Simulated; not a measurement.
Input (CCSD(T)/def2-SVPD):

Input:
```yaml
crystal:
  periodic: [false, false, false]
  atoms:
    - {symbol: Zr, position_ang: [-0.11279626, -0.20715239, -0.17930792]}
    - {symbol: O, position_ang: [1.39872802, 0.73811048, -0.50865874]}
    - {symbol: O, position_ang: [-0.83474674, 0.29765149, 1.40519833]}
basis:
  gaussian:
    orbitals: def2-SVPD
total_charge: -1
magnetization: {spin_polarized: true, initial_magnetization: 1}
correlation: {method: ccsd_t, electrons: outside_noble_gas}
output: {forces: true}
```

Output:

```
Functional definition: HF
integrals: 0.11 GiB planned
761 factors; integrals over basis functions are off by at most 3.7e-4 eV
mean field: 0.19 GiB planned
mean field evaluation 1: about -5332.9266 eV, gradient 3.3e1 eV
mean field evaluation 2: about -5332.9395 eV, gradient 3.3e1 eV
mean field evaluation 4: about -5338.6227 eV, gradient 2.3e0 eV
mean field evaluation 8: about -5338.8290 eV, gradient 2.0e-1 eV
mean field evaluation 16: about -5334.3606 eV, gradient 1.9e1 eV
mean field evaluation 32: about -5338.8020 eV, gradient 3.9e-1 eV
mean field evaluation 64: about -5336.9787 eV, gradient 2.7e-1 eV
mean field evaluation 96: about -5336.3525 eV, gradient 3.4e0 eV
mean field evaluation 128: about -5336.8049 eV, gradient 4.3e-1 eV
mean field evaluation 160: about -5336.9751 eV, gradient 6.0e-3 eV
mean field evaluation 192: about -5337.2313 eV, gradient 8.6e-2 eV
mean field evaluation 224: about -5335.7670 eV, gradient 1.7e-1 eV
mean field evaluation 256: about -5334.4299 eV, gradient 1.5e1 eV
mean field evaluation 288: about -5335.8036 eV, gradient 5.5e-2 eV
mean field evaluation 320: about -5335.7386 eV, gradient 4.0e-1 eV
mean field evaluation 352: about -5335.0535 eV, gradient 3.6e0 eV
mean field evaluation 384: about -5335.8997 eV, gradient 1.7e-2 eV
mean field evaluation 416: about -5335.5984 eV, gradient 1.6e-1 eV
mean field evaluation 448: about -5336.7896 eV, gradient 3.9e-2 eV
mean field evaluation 480: about -5335.8223 eV, gradient 1.7e-3 eV
mean field evaluation 512: about -5335.8087 eV, gradient 2.1e-1 eV
mean field evaluation 544: about -5335.8000 eV, gradient 1.4e0 eV
mean field evaluation 576: about -5335.8638 eV, gradient 2.1e-4 eV
mean field -5338.83165317 eV, -196.1984444639 hartree, gradient 1.6e-6 eV, S^2 0.755974; 22 other end points of the search recorded, 0 dependent functions left out
determinant -5338.83165317 eV, -196.1984444639 hartree, with singles and doubles -5352.67376677 eV, -196.7071327560 hartree
determinant -5337.23185901 eV, -196.1396531131 hartree, with singles and doubles -5351.14699236 eV, -196.6510248316 hartree
determinant -5337.02469109 eV, -196.1320398323 hartree, with singles and doubles -5349.52365459 eV, -196.5913682689 hartree
determinant -5336.97507824 eV, -196.1302165935 hartree, with singles and doubles -5349.72724552 eV, -196.5988500975 hartree
determinant -5336.94533995 eV, -196.1291237317 hartree, with singles and doubles -5350.24480337 eV, -196.6178699977 hartree
determinant -5336.78958160 eV, -196.1233997178 hartree, with singles and doubles -5350.73672299 eV, -196.6359477101 hartree
determinant -5336.75183255 eV, -196.1220124657 hartree, with singles and doubles -5349.48984697 eV, -196.5901258617 hartree
determinant -5336.74704430 eV, -196.1218365008 hartree, with singles and doubles -5350.38798836 eV, -196.6231319491 hartree
determinant -5336.09870546 eV, -196.0980104881 hartree, with singles and doubles -5349.03681413 eV, -196.5734772119 hartree
determinant -5336.02318219 eV, -196.0952350591 hartree, with singles and doubles -5348.69179898 eV, -196.5607981392 hartree
determinant -5335.89974574 eV, -196.0906988533 hartree, with singles and doubles -5349.89160542 eV, -196.6048902126 hartree
determinant -5335.86377507 eV, -196.0893769555 hartree, with singles and doubles -5349.20875243 eV, -196.5797958281 hartree
determinant -5335.82225429 eV, -196.0878510949 hartree, with singles and doubles -5348.50538848 eV, -196.5539476795 hartree
determinant -5335.80364033 eV, -196.0871670444 hartree, with singles and doubles -5349.43123240 eV, -196.5879718158 hartree
determinant -5335.76711503 eV, -196.0858247644 hartree, with singles and doubles -5349.57170574 eV, -196.5931341159 hartree
determinant -5335.76670591 eV, -196.0858097298 hartree, with singles and doubles -5349.20542124 eV, -196.5796734091 hartree
determinant -5335.70606203 eV, -196.0835811083 hartree, with singles and doubles -5348.36009326 eV, -196.5486081785 hartree
determinant -5335.60134165 eV, -196.0797327050 hartree, with singles and doubles -5348.85272941 eV, -196.5667122234 hartree
6 core orbitals not correlated
reference -5338.83165317 eV, -196.1984444639 hartree; 9, 8 occupied and 65, 66 virtual orbitals, 761 factors
densities: 0.59 GiB planned
second order -14.66356278 eV of doubles, -0.00000000 eV of singles
coupled cluster: 0.44 GiB planned
cycle   1  -13.84756135 eV  change   -5.4e-3 eV  update   4.5e-3
cycle   2  -13.84213208 eV  change    5.4e-3 eV  update   3.5e-3
cycle   3  -13.84279759 eV  change   -6.7e-4 eV  update   2.4e-3
cycle   4  -13.84526259 eV  change   -2.5e-3 eV  update   6.0e-4
cycle   5  -13.84677008 eV  change   -1.5e-3 eV  update   2.9e-4
cycle   6  -13.84636447 eV  change    4.1e-4 eV  update   1.4e-4
cycle   7  -13.84640814 eV  change   -4.4e-5 eV  update   8.3e-5
cycle   8  -13.84637275 eV  change    3.5e-5 eV  update   2.7e-5
cycle   9  -13.84636639 eV  change    6.4e-6 eV  update   1.4e-5
cycle  10  -13.84635393 eV  change    1.2e-5 eV  update   5.0e-6
cycle  11  -13.84635865 eV  change   -4.7e-6 eV  update   3.7e-6
cycle  12  -13.84635643 eV  change    2.2e-6 eV  update   2.1e-6
cycle  13  -13.84635718 eV  change   -7.5e-7 eV  update   8.9e-7
perturbative correction -0.80335855 eV, -0.0295228822 hartree
the calculation of the forces begins
Total energy: -5353.48136890 eV, -196.7368115871 hartree
Atom 0 at    -0.112796    -0.207152    -0.179308 Å, force    -0.414781    -0.761754    -0.659363 eV/Å
Atom 1 at     1.398728     0.738110    -0.508659 Å, force     0.852828     0.508162    -0.223392 eV/Å
Atom 2 at    -0.834747     0.297651     1.405198 Å, force    -0.438047     0.253592     0.882755 eV/Å
Dipole moment:    -0.205550    -0.377496    -0.326755 e Å
```

The spin state was set by rule; other spins were not relaxed.
